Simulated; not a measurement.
Consider the ligand exchange at a Ga–S bond: `C[S][Ga]([CH3])[F]` + H₂S → `[CH3][Ga]([F])[SH]` + CH₃SH.

Gas-phase electronic energies from the program, PBE0-D4/def2-TZVP geometries. CCSD(T)/CBS is the MP2 limit (def2-TZVPP, def2-QZVPP) plus CCSD(T) − MP2 in def2-TZVPP, frozen cores. This one scheme is used for every species. Functionals use def2-TZVPP. B3LYP here is the variant with VWN-RPA as its local correlation; programs differ in this. HSE06 is defined as in plane-wave codes. For Ga outer-core shells are correlated without core-valence functions, which leaves a few kJ/mol of doubt a bond. Scalar relativity is left out up to krypton. Each species was taken in one conformer, which may not be the lowest.

(1) Is it downhill or uphill in electronic energy at CCSD(T)/CBS, and by how much? (An estimate is asked.)

(2) What do these levels give: B3LYP-D4, BHLYP-D4, BLYP, HSE06, LC-ωPBE, CCSD/def2-SVP? (An estimate is asked.)

(3) What do rigid-rotor, harmonic-oscillator terms from PBE0-D4/def2-TZVP frequencies (298.15 K, 1 bar) make of the CCSD(T)/CBS value? (Estimate.)

Largest T1 diagnostic among the species: 0.013.

## Answers

(1) Computed: Downhill: ΔE = -6.2 kJ/mol.

(2) The calculation gave: B3LYP-D4 -6.0, BHLYP-D4 -7.3, BLYP -10.3, HSE06 -10.3, LC-ωPBE -10.4, CCSD/def2-SVP -8.1 kJ/mol.

(3) The program gave: ΔZPE = +3.8 kJ/mol, ΔH = -5.4 kJ/mol, ΔS = -3 J/(mol·K), ΔG = -4.5 kJ/mol. Modes under 50 cm⁻¹ make the entropy rough.

In def2-TZVPP, CCSD(T) changes the Hartree–Fock value by +6.8 kJ/mol (the triples alone add +1.1 kJ/mol) and MP2 changes it by +7.2 kJ/mol. The D4 term adds +4.8 kJ/mol with B3LYP and +2.8 kJ/mol with PBE0; it sums over pairs of atoms, weighted by their polarisabilities, and B3LYP, whose exchange is more repulsive, gets the larger term. Leaving LDA and LC-ωPBE aside and taking each functional with its dispersion term where it has one, the values, not all of them listed here, spread over 4.7 kJ/mol, from B2PLYP to BLYP-D4.

Wall-clock times of runs on species here (3 to 11 atoms): BLYP-D4/def2-TZVPP single point (4 runs), 0.2 to 1.7 s each; B3LYP-D4/def2-TZVPP single point (4 runs), 0.25 to 3.6 s each; CCSD(T)/def2-QZVPP single point (2 runs), 8 to 14 s each; PBE0-D4/def2-TZVP vibrational analysis (4 runs), 2.9 to 93 s each. They ran on 2 to 4 threads of various AMD EPYC, Arm Neoverse and Intel Xeon processors (where recorded). Some hosts were shared with other jobs. The program was a development build.
